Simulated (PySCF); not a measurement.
Gas-phase reaction: 2 I₂ + 3 C₄H₈ (trans-2-butene) ⇌ 4 CH₃I + 2 C₄H₆ (cyclic)

Energies from PySCF, thermal terms from the rigid-rotor harmonic-oscillator model, ideal gas at 1 bar. † marks an energy on the PBE0/def2-TZVP geometry and frequencies; other levels use their own. MP2 freezes the core. All species are closed-shell singlets. I: scalar-relativistic def2 core potential, no spin-orbit coupling. MP2 isn't extrapolated to the basis-set limit.

ωB97M-V/def2-TZVP† gives ΔH°(298 K) = 278 kJ.

Q: What do ωB97X-V/def2-TZVP†, MP2/def2-TZVPP†, PBE/def2-SVP give?

A: ωB97X-V/def2-TZVP†: 271 kJ; MP2/def2-TZVPP†: 238 kJ; PBE/def2-SVP: 283 kJ. For scale, ΔH°(298 K) is 278 kJ at this level, 271 kJ at ωB97X-V/def2-TZVP†, and runs from 238 to 332 kJ over the 17 levels computed.
